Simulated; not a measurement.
Reactions of C$_{5}$H$_{6}$ClF$_{3}$O$_{4}$Ti, SMILES `CC1=CC(C(F)(F)F)=[O+][Ti-]([OH])([OH])([Cl])[O]1`.

Computed with an electronic-structure code on PBE0-D4/def2-TZVP structures; ΔE is electronic, products minus reactants. CBS: MP2 limit from def2 TZ/QZ plus the TZ coupled-cluster correction, frozen cores. This one scheme is used for every species. For Ti outer-core shells are correlated without core-valence functions, which leaves a few kJ/mol of doubt a bond. Scalar relativity is left out up to krypton. Each species was taken in one conformer, which may not be the lowest.

Question: Order these by ΔE at CCSD(T)/CBS, lowest first. (Best estimate.)
A. `CC1=CC(C(F)(F)F)=[O+][Ti-]([OH])([OH])([Cl])[O]1` + `C[O][Al]([OH])[F]` → `CC1=CC(C(F)(F)F)=[O+][Ti-]([OH])([F])([Cl])[O]1` + `C[O][Al]([OH])[OH]`
B. `CC1=CC(C(F)(F)F)=[O+][Ti-]([OH])([OH])([Cl])[O]1` + H₂O → `CC1=CC(C(F)(F)F)=[O+][Ti-]([OH])([OH])([OH])[O]1` + HCl
C. `CC1=CC(C(F)(F)F)=[O+][Ti-]([OH])([OH])([Cl])[O]1` + `[OH][Ti]([OH])([F])[F]` → `CC1=CC(C(F)(F)F)=[O+][Ti-]([OH])([F])([F])[O]1` + `[OH][Ti]([OH])([OH])[Cl]`
D. `CC1=CC(C(F)(F)F)=[O+][Ti-]([OH])([OH])([Cl])[O]1` + H–F → `CC1=CC(C(F)(F)F)=[O+][Ti-]([OH])([F])([Cl])[O]1` + H₂O
E. `CC1=CC(C(F)(F)F)=[O+][Ti-]([OH])([OH])([Cl])[O]1` + HCl → `CC1=CC(C(F)(F)F)=[O+][Ti-]([OH])([Cl])([Cl])[O]1` + H₂O

Answer: D (-9.2 kcal/mol), E (-5.1 kcal/mol), C (-0.5 kcal/mol), A (+2.1 kcal/mol), B (+8.0 kcal/mol).

Largest T1 diagnostic: 0.024, for `[OH][Ti]([OH])([OH])[Cl]`.

Wall-clock times of runs on species here (2 to 21 atoms): PBE0-D4/def2-TZVP relaxation (12 runs), 0.65 to 65 s each on 2 to 11 threads, plus one NVIDIA H100 GPU for 6 of the runs; PBE0-D4/def2-TZVP vibrational analysis (7 runs), 0.8 s to 4 min each on 2 to 4 threads, plus one NVIDIA H100 GPU for one of the runs. They ran on AMD EPYC 7R13 or Arm Neoverse V1 (where recorded). Some hosts and some GPUs were shared with other jobs. The program was a development build.
